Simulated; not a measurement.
The numbers below are computed, except where a source is named.
The berkelium ion Bk6+, 91 electrons, occupied as [Xe] 4f14 5d9 5f6 6s2 6p6 (not the ground configuration). Level of theory: scalar-relativistic Kohn-Sham, LDA (Slater exchange, Perdew-Wang correlation), spin-polarised, spherical densities, finite nucleus; open shells are filled with parallel spins first (spin-orbit coupling, left out, can overturn this in heavy ions); Fermi nuclear charge, rms radius 5.82 fm (estimated from 0.836 A^(1/3) + 0.57 fm) (a radial shooting solver on a logarithmic mesh with Libxc functionals).

Normalised radial functions P(r) = r R(r), r in bohr:

r,6p down,5f down
0.0005172,0.0011,0.0000
0.0005973,0.0014,0.0000
0.0006898,0.0017,0.0000
0.0007966,0.0021,0.0000
0.00092,0.0027,0.0000
0.001063,0.0034,0.0000
0.001227,0.0042,0.0000
0.001429,0.0054,0.0000
0.00165,0.0068,0.0000
0.001905,0.0085,0.0000
0.0022,0.0106,0.0000
0.002541,0.0132,0.0000
0.002935,0.0165,0.0000
0.003389,0.0205,0.0000
0.003914,0.0255,0.0000
0.004521,0.0316,0.0000
0.005221,0.0390,0.0000
0.006029,0.0478,0.0000
0.006963,0.0584,0.0001
0.008106,0.0715,0.0001
0.009362,0.0860,0.0002
0.01081,0.1022,0.0003
0.01249,0.1201,0.0005
0.01442,0.1390,0.0008
0.01665,0.1579,0.0013
0.01923,0.1752,0.0021
0.02221,0.1889,0.0034
0.02565,0.1962,0.0055
0.02963,0.1937,0.0088
0.03421,0.1779,0.0140
0.03951,0.1457,0.0219
0.04563,0.0953,0.0338
0.05312,0.0229,0.0523
0.06135,-0.0591,0.0775
0.07085,-0.1444,0.1122
0.08183,-0.2184,0.1584
0.0945,-0.2632,0.2169
0.1091,-0.2610,0.2874
0.126,-0.1998,0.3664
0.1456,-0.0806,0.4469
0.1681,0.0778,0.5177
0.1942,0.2377,0.5637
0.2242,0.3499,0.5677
0.259,0.3682,0.5141
0.2991,0.2679,0.3928
0.3482,0.0478,0.1911
0.4021,-0.2122,-0.0571
0.4643,-0.4378,-0.3354
0.5363,-0.5443,-0.6094
0.6193,-0.4781,-0.8416
0.7153,-0.2401,-1.0008
0.826,0.1127,-1.0702
0.954,0.4884,-1.0501
1.102,0.7940,-0.9560
1.272,0.9649,-0.8117
1.469,0.9805,-0.6430
1.697,0.8636,-0.4735
1.976,0.6541,-0.3138
2.282,0.4377,-0.1930
2.635,0.2535,-0.1063
3.043,0.1252,-0.0515
3.514,0.0517,-0.0215
4.059,0.0175,-0.0075
4.687,0.0047,-0.0022

6p down: eigenvalue -93.907 eV, 4 radial nodes at r = 0.0554, 0.157, 0.358, 0.791 bohr, <r> = 1.50 bohr, 90 % of the charge inside 2.12 bohr. 5f down (empty): eigenvalue -81.759 eV, 1 radial node at r = 0.390 bohr, <r> = 1.04 bohr, 90 % of the charge inside 1.59 bohr.

Cost: the run behind this took 0.27 s on one thread (processor not recorded).
